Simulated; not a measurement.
Species: Er+. Configuration: [Xe] 4f12 6s1. All-electron calculation, Dirac Kohn-Sham, LDA (Slater exchange, Perdew-Wang correlation), spin-unpolarised, spherical densities, point nucleus; open shells fill j = l - 1/2 first. Program: a radial shooting solver on a logarithmic mesh with Libxc functionals.

Spin-orbit splittings of the eigenvalues, e(l+1/2) - e(l-1/2), with zeta = 2 splitting/(2l+1) and mean radii in bohr:

shell,occ.,splitting (eV),zeta (eV),<r> j=l-1/2,<r> j=l+1/2
2p,6,915.9,610.6,0.07149,0.07877
3p,6,192.3,128.2,0.2148,0.2285
3d,10,42.06,16.83,0.2013,0.2056
4p,6,43.46,28.98,0.5173,0.5491
4d,10,7.896,3.158,0.5777,0.5890
4f,12,1.085,0.3101,0.8164,0.8381
5p,6,5.416,3.611,1.417,1.531

Time and hardware: the run behind this took 0.18 s (wall time) on one thread (processor not recorded).
